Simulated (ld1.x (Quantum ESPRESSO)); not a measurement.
**Building the PAW potential for francium (Fr) (PBE, scalar-relativistic).**

| Item | Value |
| --- | --- |
| Element | francium |
| Generator | ld1.x (Quantum ESPRESSO) 7.5 |
| Type | PAW |
| Functional | PBE |
| Relativity | scalar-relativistic |
| Frozen core | [Xe] 4f14 5d10 |
| Valence charge | 9 |
| Reference configuration | 6s2 6p6 7s1 7p0 |
| Partial waves | 6s (bound): rcut 2.25, rcutus 3.00 bohr; 7s (bound): rcut 2.25, rcutus 3.00 bohr; 6p (bound): rcut 3.25, rcutus 3.50 bohr; 7p (bound, empty): rcut 3.25, rcutus 3.50 bohr; 6d channel at -0.05 Ry: rcut 2.65, rcutus 3.40 bohr; 6d channel at 0.95 Ry: rcut 2.65, rcutus 3.40 bohr |
| Local potential | all-electron potential smoothed inside 3.50 bohr (lloc = -1) |
| Core correction | Bessel-smoothed model core inside 2.55 bohr |
| Augmentation charge | PSQ, radius 1.60 bohr |

All-electron outer shells of the reference configuration (PBE, scalar-relativistic, ld1.x):

```csv
shell,level (eV),outermost node (bohr),outermost maximum (bohr)
5d,-57.62,0.47,0.90
6s,-28.45,0.88,1.58
6p,-12.21,1.01,1.93
7s,-2.17,2.12,4.58
7p,-0.61,2.81,7.00
```

(1) Is the overlap operator S = 1 + Σ q|β⟩⟨β| positive definite (Bessel basis up to 400 Ry)?

(2) Tests: 6s2 6p6 7s0 7p0; 6s2 6p6 7s0.5 7p0; 6s2 6p6 7s0 7p1; 6s2 6p5 7s1 7p0; 6s1 6p6 7s1 7p0. Which has the largest error in its energy relative to the reference configuration, and how large is it?

Answers

(1) No: its lowest eigenvalue is -0.305, in the p channel, so the generalised eigenproblem breaks down once the basis is large enough.

(2) 6s1 6p6 7s1 7p0, with -108 meV (all-electron minus pseudo) on +33.31 eV.

The ghost test of this file was not conclusive. Its overlap operator is not positive definite in a basis up to 400 Ry (lowest eigenvalue s -0.20, p -0.30), so the file is unfit for use: the generalised eigenproblem breaks down once the basis is large enough, and its test numbers describe a broken file.

Timing: the run behind this took 3.8 s of wall time on one thread (processor not recorded).
